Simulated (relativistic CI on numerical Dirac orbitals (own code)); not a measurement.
## Energy levels of Ts XXXIX

These numbers are calculated, not measured: Dirac-Coulomb-Breit CI, KLI orbitals optimised for each configuration, QED by a radiative potential, unscaled Slater integrals (own radial code, finite nucleus).

CI space (outside the closed core [Kr] 4d10 4f14): 5s2 5p6 5d10 5f, 5s2 5p6 5d10 6s, 5s2 5p6 5d10 5g, 5s2 5p6 5d9 5f2, 5s2 5p6 5d10 6p, 5s2 5p6 5d9 5f 6s, 5s2 5p6 5d9 5f 5g, 5s2 5p6 5d10 6d, 5s2 5p5 5d10 5f2, 5s2 5p6 5d9 5f 6p, 5s2 5p6 5d10 6f, 5s2 5p6 5d10 7s, 5s2 5p5 5d10 5f 5g, 5s2 5p6 5d10 7p, 5s 5p6 5d10 5f2, 5s2 5p6 5d10 6g, 5s2 5p5 5d10 5f 6s, 5s2 5p6 5d10 7d, 5s2 5p6 5d10 8s, 5s 5p6 5d10 5f 5g. Double excitations out of closed p, d and f shells are left out; levels of such configurations are missing from the list, as are those of other unlisted configurations, and high levels can miss mixing partners.

The lowest level is 5s2 5p6 5d10 5f 2F°_5/2, with 100 % of that term; Hund's rules for 5s2 5p6 5d10 5f give 2F° with J = 5/2, in agreement.

| No. | Configuration | Term | J | E (eV) | % | Landé g | Lifetime (s) | jj configuration (%) |
| --- | --- | --- | --- | --- | --- | --- | --- | --- |
| 1 | 5s2 5p6 5d10 5f | 2F° | 5/2 | 0.000 | 100 | 0.853 |  | 5f5/2 (100) |
| 2 | 5s2 5p6 5d10 5f | 2F° | 7/2 | 12.616 | 100 | 1.139 | 8.25e-05 | 5f7/2 (100) |
| 3 | 5s2 5p6 5d10 6s | 2S | 1/2 | 40.759 | 100 | 1.997 | 2.79e+01 | 6s (100) |
| 4 | 5s2 5p6 5d10 6p | 2P° | 1/2 | 100.939 | 99 | 0.662 | 4.31e-11 | 6p1/2 (99) |
| 5 | 5s2 5p6 5d9 5f2 | 4F | 5/2 | 220.475 | 37 | 0.925 | 1.81e-09 | 5d5/2^5 5f5/2^2 (98) |
| 6 | 5s2 5p6 5d9 5f2 | 4F | 3/2 | 220.756 | 86 | 0.470 | 9.74e-10 | 5d5/2^5 5f5/2^2 (92) |
| 7 | 5s2 5p6 5d9 5f2 | 4G | 7/2 | 222.796 | 34 | 0.991 | 6.31e-10 | 5d5/2^5 5f5/2^2 (94) |
| 8 | 5s2 5p6 5d9 5f2 | 2K | 13/2 | 224.538 | 44 | 0.977 | 1.56e+01 | 5d5/2^5 5f5/2^2 (99) |
| 9 | 5s2 5p6 5d9 5f2 | 4H | 9/2 | 225.432 | 31 | 0.988 | 4.29e-09 | 5d5/2^5 5f5/2^2 (98) |
| 10 | 5s2 5p6 5d9 5f2 | 4G | 5/2 | 225.738 | 25 | 1.003 | 3.11e-09 | 5d5/2^5 5f5/2^2 (94) |
| 11 | 5s2 5p6 5d9 5f2 | 4I | 11/2 | 226.849 | 31 | 0.974 | 3.81e-03 | 5d5/2^5 5f5/2^2 (99) |
| 12 | 5s2 5p6 5d9 5f2 | 4D | 3/2 | 228.023 | 36 | 1.104 | 1.02e-09 | 5d5/2^5 5f5/2^2 (93) |
| 13 | 5s2 5p6 5d9 5f2 | 4G | 7/2 | 228.484 | 34 | 1.019 | 1.48e-08 | 5d5/2^5 5f5/2^2 (95) |
| 14 | 5s2 5p6 5d9 5f2 | 4P | 1/2 | 229.743 | 57 | 1.803 | 5.25e-08 | 5d5/2^5 5f5/2^2 (91) |
| 15 | 5s2 5p6 5d9 5f2 | 2H | 9/2 | 230.543 | 28 | 1.002 | 1.40e-08 | 5d5/2^5 5f5/2^2 (97) |
| 16 | 5s2 5p6 5d9 5f2 | 4F | 7/2 | 231.945 | 38 | 1.192 | 6.76e-09 | 5d5/2^5 5f5/2 5f7/2 (98) |
| 17 | 5s2 5p6 5d10 6p | 2P° | 3/2 | 232.148 | 98 | 1.331 | 1.76e-12 | 6p3/2 (98) |
| 18 | 5s2 5p6 5d9 5f2 | 4F | 9/2 | 234.134 | 45 | 1.212 | 1.28e-09 | 5d5/2^5 5f5/2 5f7/2 (94) |
| 19 | 5s2 5p6 5d9 5f2 | 4K | 15/2 | 234.977 | 71 | 1.086 | 7.54e-05 | 5d5/2^5 5f5/2 5f7/2 (100) |
| 20 | 5s2 5p6 5d9 5f2 | 4F | 5/2 | 235.084 | 43 | 0.972 | 1.15e-10 | 5d5/2^5 5f5/2 5f7/2 (91) |
| 21 | 5s2 5p6 5d9 5f2 | 2G | 7/2 | 235.805 | 40 | 1.116 | 5.84e-10 | 5d5/2^5 5f5/2 5f7/2 (94) |
| 22 | 5s2 5p6 5d9 5f2 | 2D | 5/2 | 235.911 | 26 | 1.179 | 4.32e-10 | 5d5/2^5 5f5/2^2 (80) |
| 23 | 5s2 5p6 5d9 5f2 | 4H | 11/2 | 236.059 | 49 | 1.160 | 9.28e-05 | 5d5/2^5 5f5/2 5f7/2 (98) |
| 24 | 5s2 5p6 5d9 5f2 | 4H | 13/2 | 236.996 | 41 | 1.130 | 1.71e-04 | 5d5/2^5 5f5/2 5f7/2 (98) |
| 25 | 5s2 5p6 5d9 5f2 | 2L | 17/2 | 237.889 | 68 | 1.093 | 9.60e-03 | 5d5/2^5 5f5/2 5f7/2 (95) |
| 26 | 5s2 5p6 5d9 5f2 | 2H | 9/2 | 238.116 | 46 | 1.001 | 1.60e-09 | 5d5/2^5 5f5/2 5f7/2 (97) |
| 27 | 5s2 5p6 5d9 5f2 | 4D | 5/2 | 238.294 | 35 | 1.162 | 4.55e-09 | 5d5/2^5 5f5/2 5f7/2 (91) |
| 28 | 5s2 5p6 5d9 5f2 | 2G | 7/2 | 238.749 | 33 | 1.025 | 9.68e-11 | 5d5/2^5 5f5/2 5f7/2 (85) |
| 29 | 5s2 5p6 5d9 5f2 | 2D | 3/2 | 239.069 | 60 | 0.930 | 1.47e-09 | 5d5/2^5 5f5/2 5f7/2 (95) |
| 30 | 5s2 5p6 5d9 5f2 | 4G | 9/2 | 239.104 | 50 | 1.103 | 1.13e-07 | 5d5/2^5 5f5/2 5f7/2 (96) |
| 31 | 5s2 5p6 5d9 5f2 | 4I | 13/2 | 239.133 | 43 | 1.059 | 5.33e-05 | 5d5/2^5 5f5/2 5f7/2 (100) |
| 32 | 5s2 5p6 5d9 5f2 | 2H | 11/2 | 239.339 | 33 | 1.061 | 7.34e-05 | 5d5/2^5 5f5/2 5f7/2 (99) |
| 33 | 5s2 5p6 5d9 5f2 | 4D | 1/2 | 239.816 | 44 | 0.634 | 2.22e-07 | 5d5/2^5 5f5/2 5f7/2 (98) |
| 34 | 5s2 5p6 5d9 5f2 | 2G | 7/2 | 241.415 | 26 | 1.053 | 3.79e-11 | 5d5/2^5 5f5/2 5f7/2 (71) |
| 35 | 5s2 5p6 5d9 5f2 | 4P | 3/2 | 241.633 | 43 | 1.237 | 1.44e-10 | 5d5/2^5 5f5/2 5f7/2 (96) |
| 36 | 5s2 5p6 5d9 5f2 | 4H | 11/2 | 242.218 | 56 | 1.114 | 5.03e-05 | 5d5/2^5 5f5/2 5f7/2 (98) |
| 37 | 5s2 5p6 5d9 5f2 | 2H | 9/2 | 243.077 | 41 | 1.052 | 5.43e-10 | 5d5/2^5 5f5/2 5f7/2 (97) |
| 38 | 5s2 5p6 5d9 5f2 | 2G | 7/2 | 244.643 | 24 | 1.013 | 2.94e-11 | 5d5/2^5 5f5/2 5f7/2 (70) |
| 39 | 5s2 5p6 5d9 5f2 | 2K | 15/2 | 244.852 | 52 | 1.098 | 5.27e-04 | 5d5/2^5 5f5/2 5f7/2 (86) |
| 40 | 5s2 5p6 5d9 5f2 | 2D | 5/2 | 244.866 | 34 | 1.188 | 6.02e-11 | 5d5/2^5 5f5/2 5f7/2 (86) |
| 41 | 5s2 5p6 5d9 5f2 | 2G | 9/2 | 245.004 | 32 | 1.127 | 8.50e-10 | 5d5/2^5 5f5/2 5f7/2 (75) |
| 42 | 5s2 5p6 5d9 5f2 | 2I | 13/2 | 245.737 | 55 | 1.092 | 2.53e-04 | 5d5/2^5 5f5/2 5f7/2 (85) |
| 43 | 5s2 5p6 5d9 5f2 | 4F | 7/2 | 246.293 | 47 | 1.185 | 2.09e-09 | 5d5/2^5 5f5/2 5f7/2 (91) |
| 44 | 5s2 5p6 5d9 5f2 | 2H | 11/2 | 246.738 | 49 | 1.054 | 5.75e-05 | 5d5/2^5 5f5/2 5f7/2 (90) |
| 45 | 5s2 5p6 5d10 5g | 2G | 9/2 | 246.949 | 31 | 1.138 | 8.99e-09 | 5d5/2^5 5f7/2^2 (45) |

Energies count from the lowest computed level; ° marks odd parity; lifetimes are radiative, by E1, M1, E2, M2, E3 decay to levels of this space only. Filled j subshells are mostly left out of the jj labels.

The mean weight of the leading LS term, summed over parents, in these 45 levels is 49 %, and that of the leading jj configuration (from the same eigenvectors) 92 %, so jj coupling describes them better and the LS labels are nominal.

At this charge transitions that keep the count of f electrons are usually good to a few per cent. Terms inside the open d or f shell come out 10 to 20 % too wide with unscaled integrals. Levels that differ in their count of f electrons can be misplaced by several ten thousand cm⁻¹, since the correlation energy of f electrons is missing or only estimated; rates across such gaps can be off by orders of magnitude.

LS names give the leading component of a level, which can be under half, so a name can repeat, a term be missing and a line seem to break the LS rules.

The run behind this took 3 s (wall time) on one thread of Intel Xeon Platinum 8375C (Ice Lake). The host was shared, so the time is rough.
